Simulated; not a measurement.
`BN([SiH3])[SiH2]C` + `CC(C)S` → `C[SiH2]C(C)S` + `BN(C)[SiH3]`  (formal exchange of groups at the Si–N bond)

Isolated molecules relaxed with PBE0-D4/def2-TZVP; ΔE leaves out vibrations. CBS: MP2 limit from def2 TZ/QZ plus the TZ coupled-cluster correction, frozen cores. Functionals use def2-TZVPP. One conformer a species, not always the lowest.

CCSD(T)/CBS gives +95.4 kJ/mol.

Another level gave +106.3 kJ/mol. Which?
A. PBE0-D4/def2-TZVPP
B. ωB97M-V/def2-TZVPP
C. PBE-D4/def2-TZVPP
D. HF/def2-TZVPP

D. HF/def2-TZVPP 106.3, PBE-D4 81.5, ωB97M-V 92.6, PBE0-D4 87.4 kJ/mol.

Largest T1 diagnostic among the species: 0.012.

In def2-TZVPP, CCSD(T) changes the Hartree–Fock value by −12.0 kJ/mol (the triples alone add −2.0 kJ/mol) and MP2 changes it by −9.2 kJ/mol. From PBE to PBE0 (25 % exact exchange), in def2-TZVPP and without D4, ΔE moves by +5.9 kJ/mol.

CCSD(T)/CBS has its own doubt, a few kJ/mol and more with outer-core shells, so smaller differences from it don't rank the levels.

Wall-clock times of runs on species here: PBE0-D4/def2-TZVP vibrational analysis (3 runs), 90 s to 3.8 min each. They ran on 2 to 4 threads of AMD EPYC 7R13 (where recorded), plus one NVIDIA H100 GPU for one of the runs. Some shared hosts and GPUs; development build.
